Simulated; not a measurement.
Reactions of C5H12S (`CCC(C)CS`).

Computed with an electronic-structure code on PBE0-D4/def2-TZVP structures; ΔE is electronic, products minus reactants. CCSD(T)/CBS adds triple-zeta CCSD(T) − MP2 to the extrapolated MP2 energy (def2 sets, frozen cores). This one scheme is used for every species. DFT in def2-TZVPP. Triplets are unrestricted, without spin–orbit coupling. Each species was taken in one conformer, which may not be the lowest.

```
                                           reaction  ωB97X-V (kcal/mol)  MP2/CBS(def2) (kcal/mol)  PBE0-D4 (kcal/mol)  CCSD(T)/CBS(def2) (kcal/mol)
           `CCC(C)CS` → `[CH2]` (triplet) + `CCCCS`               107.2                     108.7               104.0                         105.1
                            `CCC(C)CS` → `CCSC(C)C`                 0.8                       0.0                 0.5                           0.7
         `CCC(C)CS` → `[CH2]` (triplet) + `CCC(C)S`               106.0                     106.5               102.7                         103.5
                          `CCC(C)CS` → `CSC(C)(C)C`                -0.9                      -3.0                -1.0                          -1.6
`CCC(C)CS` + `C[SiH](O)S` → `CO[SiH](C)S` + `CCCCS`                12.9                      16.2                13.7                          14.6
                `CCC(C)CS` + H₂O → `CCC(C)CO` + H₂S                 7.0                      11.9                 8.5                           9.6
    `CCC(C)CS` + `OB[SiH3]` → `[SiH3]BOCS` + `CCCC`                 9.9                      13.4                10.3                          11.5
                  `CCC(C)CS` + H₂ → `CC(C)CS` + CH₄               -17.0                     -15.8               -17.1                         -16.6
        `CCC(C)CS` + `CB(O)S` → `CCB(O)S` + `CCCCS`                 2.7                       3.7                 2.8                           3.1
                          `CCC(C)CS` → `CC(C)(C)CS`                -2.3                      -3.5                -1.9                          -2.7
```

Largest T1 diagnostic: 0.014, for `OB[SiH3]`.

Wall times of runs on species here (2 to 18 atoms): PBE0-D4/def2-TZVPP single point (20 runs), 0.05 to 17 s each on 2 to 4 threads, plus one NVIDIA H100 GPU for 7 of the runs; wB97X-V/def2-TZVPP single point (20 runs), 0.15 to 12 s each on 2 to 4 threads, plus one NVIDIA H100 GPU for 7 of the runs; PBE0-D4/def2-TZVP relaxation (20 runs), 0.15 to 67 s each on 2 to 4 threads, plus one NVIDIA H100 GPU for 7 of the runs; PBE0-D4/def2-TZVP vibrational analysis (12 runs), 0.15 s to 4.7 min each on 2 to 4 threads. They ran on various AMD EPYC, Arm Neoverse and Intel Xeon processors (where recorded). Some hosts and some GPUs were shared, so the times are rough. The program was a development build.
